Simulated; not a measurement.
Correlation energies from several functionals, in hartree. Species: Re [Xe] 4f14 5d5 6s2; No [Rn] 5f14 7s2. Calculated with a radial shooting solver on a logarithmic mesh with Libxc functionals: non-relativistic Kohn-Sham, exchange-only PBE, spin-polarised, spherical densities, point nucleus. Every spin shell is full or empty, so the densities are truly spherical. Functionals are evaluated on that one density, not self-consistently.

| functional | Re | No |
|---|---|---|
| PW92 | -7.6633 | -10.970 |
| Wigner | -3.9436 | -5.5262 |
| Chachiyo | -7.5729 | -10.860 |
| PBEsol | -5.0164 | -7.3589 |
| P86 | -5.0357 | -7.4023 |
| OP (B88) | -3.8955 | -5.5633 |
| TPSS | -4.4679 | -6.6087 |
| SCAN | -4.5347 | -6.6865 |
| r2SCAN | -4.5519 | -6.6930 |

Cost: of two timed runs behind this, the shorter took 0.42 s of wall time and the longer 0.52 s, on one thread (processor not recorded).
